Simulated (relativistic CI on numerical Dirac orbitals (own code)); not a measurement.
## Sensitivity of the levels of Og XXI to α and to the nuclear radius

These numbers are calculated, not measured: Dirac-Coulomb-Breit CI, separate exchange-only KLI orbitals for each configuration, derivatives by finite differences, unscaled Slater integrals, QED left out (own radial code, finite nucleus).

Configuration list (outside the closed core [Xe] 4f14 5d10): 5f12.6s2.6p6, 5f14.6p6, 5f13.6s.6p6, 5f14.6s2.6p4, 5f13.6s2.6p5, 5f14.6s.6p5, 5f13.6s.6p5.6d, 5f13.6s2.6p4.6d. Levels of other configurations are missing.

With x = (α/α₀)² − 1 an excitation energy changes as ω = ω₀ + qx; K = 2q/ω₀ is the relative enhancement. Terms are leading LS components, so labels can repeat. The field-shift factor is F = δν/δ⟨r²⟩ for the transition from the lowest level.

Lowest level 5f14.6s2.6p4 3P_2.

| Level | ω₀ (cm⁻¹) | q (cm⁻¹) | K | F (GHz/fm²) |
| --- | --- | --- | --- | --- |
| 5f14.6s2.6p4 1S_0 | 34833 | 5204 | 0.299 | -36.1 |
| 5f13.6s2.6p5 3F_4 | 661435 | -368600 | -1.11 | 392 |
| 5f13.6s2.6p5 1F_3 | 662910 | -369300 | -1.11 | 388 |
| 5f13.6s2.6p5 3G_5 | 668258 | -371300 | -1.11 | 394 |
| 5f13.6s2.6p5 1D_2 | 684387 | -284400 | -0.831 | 180 |
| 5f14.6s2.6p4 3P_1 | 731799 | 1.495e+06 | 4.08 | -4710 |
| 5f13.6s2.6p5 3F_3 | 737724 | -303100 | -0.822 | 463 |
| 5f13.6s2.6p5 3D_2 | 739853 | 471600 | 1.27 | -1730 |
| 5f13.6s2.6p5 3G_4 | 757046 | -302300 | -0.799 | 466 |
| 5f14.6s2.6p4 1D_2 | 758496 | 649400 | 1.71 | -2310 |
| 5f13.6s2.6p5 3D_1 | 761111 | -280000 | -0.736 | 427 |
| 5f14.6s.6p5 3P°_2 | 1166951 | 1.49e+06 | 2.55 | -16300 |
| 5f13.6s2.6p4.6d 5D°_4 | 1208949 | -339700 | -0.562 | 722 |
| 5f14.6s.6p5 1P°_1 | 1211554 | 1.066e+06 | 1.76 | -12900 |
| 5f13.6s2.6p4.6d 3D°_3 | 1212151 | -341400 | -0.563 | 731 |
| 5f13.6s2.6p4.6d 3H°_5 | 1223150 | -341000 | -0.558 | 727 |
| 5f13.6s2.6p4.6d 3H°_6 | 1226151 | -338900 | -0.553 | 732 |
| 5f13.6s2.6p4.6d 3G°_3 | 1226361 | -335000 | -0.546 | 718 |
| 5f13.6s2.6p4.6d 3G°_4 | 1226415 | -335100 | -0.546 | 722 |
| 5f13.6s2.6p4.6d 3P°_0 | 1229128 | -339900 | -0.553 | 727 |
| 5f13.6s2.6p4.6d 3G°_5 | 1229162 | -335800 | -0.546 | 733 |
| 5f13.6s2.6p4.6d 3P°_2 | 1230592 | -271000 | -0.44 | 154 |
| 5f13.6s2.6p4.6d 3I°_7 | 1232366 | -341400 | -0.554 | 730 |

At this charge transitions that keep the count of f electrons are usually good to a few per cent. Levels that differ in their count of f electrons can be misplaced by several ten thousand cm⁻¹, since the correlation energy of f electrons is missing or only estimated; rates across such gaps can be off by orders of magnitude.
